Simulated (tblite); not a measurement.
Computed values, GFN2-xTB/tblite, gas phase, harmonic and unscaled. Against measured fundamentals such values can be off by several per cent, at times by over 20. Modes of hydrogen on phosphorus and silicon can be 10 to 20 % off. One conformer each. Thermal functions are those of the rigid rotor and harmonic oscillator, without mixing of conformers.

Question: Order these by their ideal-gas entropy at 298.15 K and 1 bar, highest first (J/(mol K)).
A. `C=CCPC`
B. `CCCN[Si@@H](N)O`
C. `CC1CPC1`
D. `C=CC(Cl)(Cl)[C@@H](C)O`
E. `CC(C)[Si](N)(N)O`
F. `CCP1CC1`

Answer: B (428.7), E (425.2), D (404.9), A (344.3), F (333.1), C (316.4).

```json
{"SMILES": "CCCN[Si@@H](N)O", "atoms": "19", "mass (u)": "120.07", "symmetry number": "1", "modes under 300 cm⁻¹": "9", "ZPE (kJ/mol)": "413.2", "S translation (J/(mol K))": "168.6", "S rotation": "120.1", "S vibration": "140.0", "S": "428.7", "Cp": "168.1"}
{"SMILES": "CC(C)[Si](N)(N)O", "atoms": "19", "mass (u)": "120.07", "symmetry number": "1", "modes under 300 cm⁻¹": "10", "ZPE (kJ/mol)": "416.5", "S translation (J/(mol K))": "168.6", "S rotation": "118.4", "S vibration": "138.2", "S": "425.2", "Cp": "176.8"}
{"SMILES": "C=CC(Cl)(Cl)[C@@H](C)O", "atoms": "16", "mass (u)": "154.00", "symmetry number": "1", "modes under 300 cm⁻¹": "8", "ZPE (kJ/mol)": "312.4", "S translation (J/(mol K))": "171.7", "S rotation": "122.8", "S vibration": "110.5", "S": "404.9", "Cp": "154.8"}
{"SMILES": "C=CCPC", "atoms": "14", "mass (u)": "88.04", "symmetry number": "1", "modes under 300 cm⁻¹": "5", "ZPE (kJ/mol)": "301.5", "S translation (J/(mol K))": "164.7", "S rotation": "111.4", "S vibration": "68.2", "S": "344.3", "Cp": "112.5"}
{"SMILES": "CCP1CC1", "atoms": "14", "mass (u)": "88.04", "symmetry number": "1", "modes under 300 cm⁻¹": "4", "ZPE (kJ/mol)": "311.8", "S translation (J/(mol K))": "164.7", "S rotation": "109.8", "S vibration": "58.6", "S": "333.1", "Cp": "105.5"}
{"SMILES": "CC1CPC1", "atoms": "14", "mass (u)": "88.04", "symmetry number": "1", "modes under 300 cm⁻¹": "2", "ZPE (kJ/mol)": "311.1", "S translation (J/(mol K))": "164.7", "S rotation": "109.2", "S vibration": "42.5", "S": "316.4", "Cp": "99.4"}
```

Entropies and Cp are for 298.15 K and 1 bar.

Run times: 3 of the runs behind this (GFN2-xTB harmonic vibrations; inputs of 14 to 19 atoms) took 0.32 to 0.67 s of wall time each, on one thread of Arm Neoverse V1 or Arm Neoverse V2. The hosts were shared with other jobs.
